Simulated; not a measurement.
All-electron atom: Fr V in [Hg] 6p3.

Method: Dirac Kohn-Sham, PBEsol, spin-unpolarised, spherical densities, point nucleus; open shells are shared between the two j in proportion to 2j + 1; computed with a radial shooting solver on a logarithmic mesh with Libxc functionals.

Energy parts (eV):
part                       energy
total                  -661748.62
kinetic                 789571.35
electron-nucleus      -1687212.47
Hartree                 247468.62
exchange-correlation    -11576.12

Orbitals (lengths in bohr, moments of r in powers of bohr; r(max) is where P^2 peaks; r(90%) holds 90 % of the orbital's charge):
orbital,occ.,eigenvalue (eV),r(90%),r(max),small-component weight
1s1/2,2,-101219.6,0.0272,0.008942,1.12e-01
2s1/2,2,-18531.59,0.0968,0.05274,2.61e-02
2p1/2,2,-17835.27,0.0843,0.03816,2.62e-02
2p3/2,4,-14926.52,0.0970,0.04647,2.26e-02
3s1/2,2,-4600.869,0.236,0.1486,8.88e-03
3p1/2,2,-4285.680,0.228,0.1380,8.83e-03
3p3/2,4,-3625.679,0.251,0.1546,7.78e-03
3d3/2,4,-3117.503,0.226,0.1195,7.67e-03
3d5/2,6,-2979.994,0.233,0.1239,7.40e-03
4s1/2,2,-1143.498,0.502,0.3321,3.14e-03
4p1/2,2,-1004.243,0.507,0.3288,3.04e-03
4p3/2,4,-837.1621,0.557,0.3618,2.64e-03
4d3/2,4,-612.7858,0.572,0.3509,2.43e-03
4d5/2,6,-581.7093,0.588,0.3607,2.33e-03
4f5/2,6,-288.2830,0.618,0.3120,1.98e-03
4f7/2,8,-280.6596,0.626,0.3163,1.94e-03
5s1/2,2,-261.4266,1.06,0.7045,9.36e-04
5p1/2,2,-210.2656,1.13,0.7307,8.46e-04
5p3/2,4,-174.2844,1.24,0.8040,7.14e-04
5d3/2,4,-100.4698,1.48,0.8921,5.30e-04
5d5/2,6,-95.4281,1.53,0.9180,5.02e-04
6s1/2,2,-65.9217,2.38,1.550,2.17e-04
6p1/2,1,-51.8205,2.67,1.707,1.75e-04
6p3/2,2,-45.7922,2.93,1.886,1.47e-04
5f5/2,0,-27.2815,2.96,1.426,1.63e-04
5f7/2,0,-26.9299,3.00,1.456,1.57e-04
7s1/2,0,-26.3646,4.77,3.304,6.64e-05

The highest occupied level is 6p3/2 at -45.792 eV. Summed over all electrons, <r^2> = 43.91 bohr^2, which gives a Langevin (diamagnetic) susceptibility term of -34.8 x 10^-6 cm^3/mol. For comparison, the ionisation energy in NIST's Atomic Spectra Database is 50 eV (theoretical). In exact Kohn-Sham theory the highest level is minus the ionisation energy, but local and semilocal functionals leave it too shallow, through self-interaction and a potential that decays too fast; potentials with the right tail come closer.

Run on one thread of a shared host, so times are rough (Arm Neoverse N1): 0.28 s of CPU time, 0.28 s wall, 14 iterations on 2554 mesh points.

Beside tabulated values, note that spin-unpolarised runs miss the spin-polarisation part of the exchange energy of open shells.
